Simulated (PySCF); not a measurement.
Species: Cu(SMe2)(vinyl), C₄H₉CuS (singlet state).
Structure used (PBE0-D3(BJ)/def2-SVP), in Å, numbered top down from 1:
```
atom  x, y, z in Å
Cu1    0.1430    0.4492   -0.7028
S2     0.1344    0.3743    1.5437
C3     1.1309   -1.0896    1.9059
C4    -1.5222   -0.2469    1.9186
H5     0.8019   -1.9488    1.3058
H6     1.0751   -1.3232    2.9787
H7     2.1674   -0.8419    1.6429
H8    -1.7580   -1.1303    1.3099
H9    -1.5987   -0.4830    2.9892
H10   -2.2269    0.5587    1.6744
C11    0.1246    0.4828   -2.5967
C12    0.4615    1.5344   -3.3612
H13   -0.1884   -0.4099   -3.1651
H14    0.7930    2.4917   -2.9377
H15    0.4294    1.5064   -4.4616
```

Method used: TDDFT wB97X-D/def2-SVPD, vertical, gas phase, core orbitals frozen in the response in PySCF.

Ground-to-excited transition dipoles (e·a0, same axes as the geometry; the sign carries no meaning), for the states with f of 0.002 or more among the lowest 9:

| state | E (eV) | μx | μy | μz |
| --- | --- | --- | --- | --- |
| S1 | 4.509 | -0.601 | 0.197 | 0.003 |
| S2 | 4.983 | -0.170 | -0.521 | -0.056 |
| S3 | 5.173 | -0.089 | -0.292 | -0.024 |
| S4 | 5.376 | -0.124 | -0.474 | 1.096 |
| S7 | 5.548 | -0.125 | 0.023 | 0.023 |
| S8 | 5.566 | -0.037 | -0.121 | -0.304 |
| S9 | 5.584 | -0.163 | 0.053 | -0.007 |

Problem. What oscillator strength does each state have?

Solution. f = (2/3) ΔE |μ|² with ΔE in hartree (27.2114 eV).

| state | \|μ\|² (au) | \|μ\| (D) | f |
| --- | --- | --- | --- |
| S1 | 0.400 | 1.61 | 0.044 |
| S2 | 0.304 | 1.40 | 0.037 |
| S3 | 0.094 | 0.78 | 0.012 |
| S4 | 1.442 | 3.05 | 0.190 |
| S7 | 0.017 | 0.33 | 0.002 |
| S8 | 0.108 | 0.84 | 0.015 |
| S9 | 0.029 | 0.43 | 0.004 |

Problem. What angle do the transition dipoles of S1 and S2 make?

Solution. |cos θ| = |μa·μb| / (|μa| |μb|) = 0.00, so θ ≈ 90° (taken between 0 and 90°, since the signs are arbitrary).

Problem. How is the summed strength of these states shared among x, y and z?

Solution. (2/3) Σ ΔE μα² gives 0.052 for x, 0.080 for y and 0.171 for z, 0.304 in all.

Problem. What peak molar absorption coefficient would the strongest computed level give as a lone Gaussian band 0.3 eV wide at half height?

Solution. ε(max) = 2.175×10⁸ f / FWHM, with the width in cm⁻¹. S4: 2.175×10⁸ × 0.1899 / 2420 ≈ 17000 L mol⁻¹ cm⁻¹.

Hardware: one thread, Intel Xeon Platinum 8259CL at 2.50 GHz (x86_64), shared host with 96 logical CPUs at a one-minute load of 63. Cost: 85 s wall (grids of density and orbitals included), 1.0 GiB resident at most.
